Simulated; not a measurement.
Ta3+, configuration [Xe] 4f14 5d2 (the NIST ground configuration). All-electron calculation, Dirac Kohn-Sham, PBEsol, spin-unpolarised, spherical densities, finite nucleus; open shells fill j = l - 1/2 first; Fermi nuclear charge, rms radius 5.3507 fm. Program: a radial shooting solver on a logarithmic mesh with Libxc functionals.

Spin-orbit splittings of the eigenvalues, e(l+1/2) - e(l-1/2), with zeta = 2 splitting/(2l+1) and mean radii in bohr:

2p: occ. 6; splitting (eV) 1269; zeta (eV) 846.3; <r> j=l-1/2 0.06488; <r> j=l+1/2 0.07272
3p: occ. 6; splitting (eV) 273.2; zeta (eV) 182.2; <r> j=l-1/2 0.1943; <r> j=l+1/2 0.2089
3d: occ. 10; splitting (eV) 59.54; zeta (eV) 23.82; <r> j=l-1/2 0.1830; <r> j=l+1/2 0.1875
4p: occ. 6; splitting (eV) 63.00; zeta (eV) 42.00; <r> j=l-1/2 0.4645; <r> j=l+1/2 0.4977
4d: occ. 10; splitting (eV) 11.57; zeta (eV) 4.630; <r> j=l-1/2 0.5166; <r> j=l+1/2 0.5281
4f: occ. 14; splitting (eV) 1.986; zeta (eV) 0.5675; <r> j=l-1/2 0.6322; <r> j=l+1/2 0.6428
5p: occ. 6; splitting (eV) 8.944; zeta (eV) 5.963; <r> j=l-1/2 1.210; <r> j=l+1/2 1.309
5d: occ. 2; splitting (eV) 0.8243; zeta (eV) 0.3297; <r> j=l-1/2 1.814; <r> j=l+1/2 1.860
6p: occ. 0; splitting (eV) 1.344; zeta (eV) 0.8958; <r> j=l-1/2 3.118; <r> j=l+1/2 3.311

The calculation behind this took 0.18 s (wall time) on one thread of Arm Neoverse V2. The host was shared with other jobs.
